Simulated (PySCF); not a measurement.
The aim was a calculation of Cl$_{5}$W (SMILES [Cl][W]([Cl])([Cl])([Cl])[Cl]), doublet, geometry from GFN2-xTB (such geometries of metal compounds can be far from the true shape) (core potentials on W) with DF-HF/def2-SVP run with PySCF.

The PySCF input:
```python
from pyscf import gto, scf

mol = gto.M(
    atom='''
Wx    -0.00000000    0.00000000   -0.00000000
Cl    1.84552708   -0.40817670   -1.16797303
Cl    0.96233500   -0.98148675    1.86360069
Cl   -0.96233500    0.98148675   -1.86360069
Cl   -1.63595757   -1.50250559    0.05347170
Cl   -0.20956952    1.91068230    1.11450133
''',
    basis='def2-svp',
    ecp={'W': 'def2-svp'},
    spin=1,
    verbose=5,
)

mf = scf.UHF(mol)
mf = mf.density_fit(auxbasis='def2-universal-jkfit')
mf.kernel()
```

It wrote (shortened):

```
Traceback (most recent call last):
  File "input.py", line 3, in <module>
  File "site-packages/pyscf/gto/mole.py", line 119, in M
  File "site-packages/pyscf/gto/mole.py", line 2558, in build
  File "site-packages/pyscf/gto/mole.py", line 394, in format_atom
  File "site-packages/pyscf/gto/mole.py", line 394, in <listcomp>
  File "site-packages/pyscf/gto/mole.py", line 373, in str2atm
  File "site-packages/pyscf/data/elements.py", line 1218, in _atom_symbol
RuntimeError: Unsupported atom symbol WX
```

### Question
Diagnose this run.

### Answer
The element symbol of atom 1 was typed as Wx. The program stops before any SCF cycle: `RuntimeError: Unsupported atom symbol WX`. Mend: type W.
```diff
     atom='''
-Wx    -0.00000000    0.00000000   -0.00000000
+W    -0.00000000    0.00000000   -0.00000000
```
The mended run converges to -2363.33439 Eh.
